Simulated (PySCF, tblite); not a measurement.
Species: C7H14Se.
Structure used (GFN2-xTB), in Å, numbered top down from 1:
```
atom  x, y, z in Å
C1    -1.489   -2.056   -0.191
C2    -0.950   -0.814   -0.892
C3    -0.493    0.272    0.085
C4    -0.089    1.559   -0.637
C5     0.305    2.578    0.416
Se6    1.284    1.575    1.812
C7     0.679   -0.143    0.980
C8     1.846   -0.821    0.280
H9    -1.867   -2.765   -0.924
H10   -0.712   -2.549    0.387
H11   -2.302   -1.792    0.482
H12   -1.741   -0.390   -1.516
H13   -0.126   -1.089   -1.552
H14   -1.337    0.513    0.743
H15    0.752    1.358   -1.303
H16   -0.913    1.943   -1.241
H17    0.948    3.368    0.030
H18   -0.571    3.026    0.890
H19    0.336   -0.773    1.806
H20    1.560   -1.808   -0.077
H21    2.199   -0.231   -0.562
H22    2.671   -0.941    0.980
```

Jobs on this species (22 atoms, 90 electrons) with PySCF (density fitting) and tblite. Hardware of each: an Arm Neoverse N1 with one thread, no GPU, on a shared host. Other jobs ran on the host; a repeat could differ by tens of per cent or more.

```json
{"level and settings": "PBE0/pcSseg-1", "work": "shieldings, ring-centre shieldings, charges and field gradients", "basis functions": "230", "SCF cycles": "?", "wall time": "?"}
{"level and settings": "GFN2-xTB", "work": "L-BFGS relaxation", "basis functions": "–", "SCF cycles": "–", "wall time": "–"}
{"level and settings": "GFN2-xTB", "work": "Hessian by finite differences", "basis functions": "–", "SCF cycles": "–", "wall time": "–"}
```

Task: Fill in the missing figures.

Result: 
- PBE0/pcSseg-1; shieldings, ring-centre shieldings, charges and field gradients: 81 s, 12 SCF cycles
